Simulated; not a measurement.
## Relative stability

The two ends of one reaction step of C2H10Si2, singlet (PBE0-D4/def2-TZVP).

A:

```tsv
atom	x (Å)	y (Å)	z (Å)
Si1	-0.1384	0.5444	0.0080
C2	1.5477	0.6321	0.8285
C3	0.0323	0.2867	-1.8436
H4	0.5450	-0.6537	-2.0604
H5	-0.8656	1.8257	0.2548
Si6	-1.4064	-1.1863	0.9515
H7	1.4555	0.8043	1.9031
H8	2.1010	-0.2989	0.6821
H9	2.1397	1.4477	0.4049
H10	-0.9453	0.2581	-2.3299
H11	0.6100	1.0985	-2.2934
H12	-1.5813	-0.9923	2.4184
H13	-2.7592	-1.2645	0.3316
H14	-0.7351	-2.5019	0.7443
```

B:

Si1  (-1.576, 0.696, -0.809)
C2  (2.275, 0.113, 0.886)
C3  (-0.633, 0.524, -2.222)
H4  (1.758, 0.511, 0.013)
H5  (-2.453, 1.883, -0.650)
Si6  (-1.532, -0.887, 0.889)
H7  (1.836, 0.530, 1.792)
H8  (2.180, -0.973, 0.903)
H9  (3.330, 0.383, 0.839)
H10  (0.019, -0.330, -2.370)
H11  (-0.639, 1.250, -3.028)
H12  (-1.060, -0.281, 2.162)
H13  (-2.893, -1.443, 1.115)
H14  (-0.611, -1.978, 0.481)
(Å)

Basis: def2-TZVPP; cores frozen in the correlated methods. B3LYP uses VWN-RPA correlation.

Task: Which structure is lower at CCSD(T), and by how much? (Judge from chemistry; the value comes from the calculation.)

Result: Computed: A, by 2.015 eV (electronic energy, against the other). By their contacts, A is C₂H₁₀Si₂ (C[SiH](C)[SiH3]) and B is a complex of CH₆Si₂ ([CH2][SiH][SiH3]) + CH₄.

All methods give the same order:

```tsv
method	E(B) − E(A) (eV)
SPW92	2.233
PBE-D4	2.000
BLYP-D4	1.810
r2SCAN-D4	2.101
B97M-V	2.047
PBE0-D4	2.183
B3LYP-D4	1.979
r2SCAN0-D4	2.227
BHLYP-D4	2.164
CAM-B3LYP-D4	2.121
wB97X-V	2.241
wB97M-V	2.142
B2PLYP	1.993
PBE-QIDH	2.257
RPA on PBE	1.932
HF	2.153
MP2	2.104
CCSD	2.077
CCSD(T)	2.015
```

T1 diagnostic: at most 0.013. The restricted Hartree–Fock reference is unstable towards an unrestricted one at one or more of these structures.

Labels in which every atom is bracketed show which atoms are joined, not bond orders.

For scale, one of the runs: CCSD(T)/def2-TZVPP, 286 basis functions, launched by `dft run in.yaml --threads 8 --pin off --events-out ev --progress --plain --max-ram 19148MiB`. Time: 76 s of wall clock on 8 CPU threads of an Arm Neoverse V2; the host was shared. Peak host memory: 8.1 GiB.
